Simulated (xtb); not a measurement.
dimethylsulfoxide (C2H6OS), singlet, at a GFN2-xTB geometry; GFN2-xTB with ALPB(water) run with xtb 6.7.1.

Starting point, a job that works:

Here is a job for xtb.
```
$ xtb mol.xyz --gfn 2 --chrg 0 --uhf 0 --alpb water --json

# file mol.xyz
10

S     -0.00638160     0.25789735    -0.45583475
O     -0.01284941     1.45780980     0.37857550
C      1.37076266    -0.79819518     0.18724665
C     -1.35000243    -0.82772888     0.20862756
H      1.27987622    -0.89677085     1.26308812
H     -2.29810816    -0.35220996    -0.01997107
H      1.32489255    -1.76477228    -0.30045787
H      2.30461413    -0.30224775    -0.05614119
H     -1.29083210    -1.79316578    -0.27990241
H     -1.24010316    -0.92412504     1.28289118
```

It converges to -14.63349 Eh.

Edit:
```diff
-H     -2.29810816    -0.35220996    -0.01997107
+Hh    -2.29810816   -0.35220996   -0.01997107
```

Problem. What does the program do after this edit?

Solution. The element symbol of atom 6 was typed as Hh. The program stops before any SCF cycle: `-1- Error: Cannot map symbol to atomic number`.

Edit:
```diff
-$ xtb mol.xyz --gfn 2 --chrg 0 --uhf 0 --alpb water --json
+$ xtb mol.xyz --gfn 2 --chrg 0 --uhf 0 --alpb tolueene --json
```

Problem. What does the program do after this edit?

Solution. The solvent name is misspelt. The program stops before any SCF cycle: `-1- solv_model_loadInternalParam: solvent: 'tolueene' is not parametrized`.

Edit:
```diff
-$ xtb mol.xyz --gfn 2 --chrg 0 --uhf 0 --alpb water --json
+$ xtb mol.xyz --gfn 2 --chrg 1 --uhf 0 --alpb water --json
```

Problem. What does the program do after this edit?

Solution. The charge was typed as 1. The run ends without an error, but with the wrong result: -14.21704 Eh against -14.63349 Eh for the correct input (261.3 kcal/mol). Signs: gap 5.79 eV in place of 5.37 eV; gradient norm 0.049 Eh/bohr in place of 0.040 Eh/bohr.

Edit:
```diff
-H     -2.29810816    -0.35220996    -0.01997107
+H    -2,29810816   -0.35220996   -0.01997107
```

Problem. What does the program do after this edit?

Solution. A coordinate of atom 6 has a decimal comma. The run ends without an error, but with the wrong result: -14.56545 Eh against -14.63349 Eh for the correct input (42.70 kcal/mol). Signs: gap 5.32 eV in place of 5.37 eV; gradient norm 0.518 Eh/bohr in place of 0.040 Eh/bohr.
